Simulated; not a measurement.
Reactions of CH₆ClFSi₂ (`F[SiH2]C[SiH2]Cl`).

Computed with an electronic-structure code on PBE0-D4/def2-TZVP structures; ΔE is electronic, products minus reactants. CBS: MP2 limit from def2 TZ/QZ plus the TZ coupled-cluster correction, frozen cores. This one scheme is used for every species. Functionals use def2-TZVPP. Triplets are unrestricted, without spin–orbit coupling. For Ge outer-core shells are correlated without core-valence functions, which leaves a few kJ/mol of doubt a bond. Scalar relativity is left out up to krypton. Each species was taken in one conformer, which may not be the lowest.

| reaction | CCSD(T)/CBS(def2) (kcal/mol) |
| --- | --- |
| `F[SiH2]C[SiH2]Cl` → `[CH2]` (triplet) + `F[SiH2][SiH2]Cl` | ? |
| `F[SiH2]C[SiH2]Cl` + HCl → `Cl[SiH2]C[SiH2]Cl` + H–F | 8.2 |
| `F[SiH2]C[SiH2]Cl` + NH₃ → `NC[SiH2]F` + `[SiH3]Cl` | ? |
| `F[SiH2]C[SiH2]Cl` + `S[SiH2]Cl` → `F[SiH2]S[SiH2]Cl` + `C[SiH2]Cl` | -14.7 |
| `F[SiH2]C[SiH2]Cl` + `C=C[SiH](N)Cl` → `C=C[SiH](Cl)N[SiH2]Cl` + `C[SiH2]F` | -14.0 |
| `F[SiH2]C[SiH2]Cl` + `BO` → `BOC[SiH2]Cl` + `F[SiH3]` | ? |
| `F[SiH2]C[SiH2]Cl` + CH₄ → `C[SiH2]C[SiH2]F` + HCl | 24.8 |
| `F[SiH2]C[SiH2]Cl` + H–F → `F[SiH2]C[SiH2]F` + HCl | -8.2 |
| `F[SiH2]C[SiH2]Cl` + `C=C[NH][GeH3]` → `C=C[N]([GeH3])[SiH2]Cl` + `C[SiH2]F` | -16.0 |

(1) Fill in the missing values. (Estimate.)

Largest T1 diagnostic: 0.014, for `BO`.

## Answers

(1) The calculation gave: `F[SiH2]C[SiH2]Cl` → `[CH2]` (triplet) + `F[SiH2][SiH2]Cl`: +121.2 kcal/mol; `F[SiH2]C[SiH2]Cl` + NH₃ → `NC[SiH2]F` + `[SiH3]Cl`: +26.4 kcal/mol; `F[SiH2]C[SiH2]Cl` + `BO` → `BOC[SiH2]Cl` + `F[SiH3]`: +29.4 kcal/mol.

Wall times of runs on species here (2 to 14 atoms): PBE0-D4/def2-TZVPP single point (23 runs), 0.15 to 13 s each on 2 to 4 threads, plus one NVIDIA H100 GPU for 2 of the runs; PBE0-D4/def2-TZVP vibrational analysis (17 runs), 1.2 s to 2.9 min each on 2 to 4 threads, plus one NVIDIA H100 GPU for one of the runs. They ran on various AMD EPYC and Arm Neoverse processors (where recorded). Some hosts and some GPUs were shared, and the program was a development build.
